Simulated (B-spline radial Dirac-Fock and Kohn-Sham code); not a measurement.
**Auger decay of the 3d3/2 hole in Fr⁶⁺**

System: Fr⁶⁺ in the configuration [Xe] 4f14 5d10 6s2 6p1.

The run's input, task.json:

```json
{"items": [{
  "Z": 87,
  "q": 6,
  "cfg": [[1, 0, 2], [2, 0, 2], [2, 1, 6], [3, 0, 2], [3, 1, 6], [3, 2, 10], [4, 0, 2], [4, 1, 6], [4, 2, 10], [4, 3, 14], [5, 0, 2], [5, 1, 6], [5, 2, 10], [6, 0, 2], [6, 1, 1]],
  "A": 223,
  "rrms": 5.6951,
  "do": ["binding", "quiet", "decay"],
  "holes": ["K", "L1", "L2", "L3", "M1", "M2", "M3", "M4", "M5", "N1", "N2", "N3", "N4", "N5", "N6", "N7"]
}]}
```

Command: `python xray_run.py task.json out`

These are calculated numbers from a radial atomic solver; the model is a relativistic independent-particle model: LDA orbitals of the hole state, radiative multipoles to third order, Auger rates from the Coulomb interaction with a continuum orbital, Dirac-Fock energies. Kinetic energies are configuration averages from the vacuum level; the two-hole energies are estimated from single-hole states.

| transition | kinetic energy (eV) | width (meV) | share (%) |
| --- | --- | --- | --- |
| M4-N1N4 | 1254.4 | 96.5 | 3.3 |
| M4-N2N4 | 1405.8 | 86.7 | 3.0 |
| M4-N3N4 | 1570.4 | 170 | 5.9 |
| M4-N4N4 | 1808.3 | 157 | 5.4 |
| M4-N4N5 | 1839.1 | 310 | 10.7 |
| M4-N4N6 | 2155.5 | 188 | 6.5 |
| M4-N4N7 | 2159.7 | 224 | 7.7 |
| M4-N5N6 | 2184.0 | 218 | 7.6 |
| M4-N6N6 | 2497.7 | 213 | 7.4 |
| M4-N6N7 | 2504.1 | 615 | 21.3 |

The listed channels hold 79 % of the non-radiative rate. Summed by principal shells, of 2.89 eV in all: MNN 86.0 %, MNO 12.8 %, MOO 0.7 %, MNP 0.4 %.
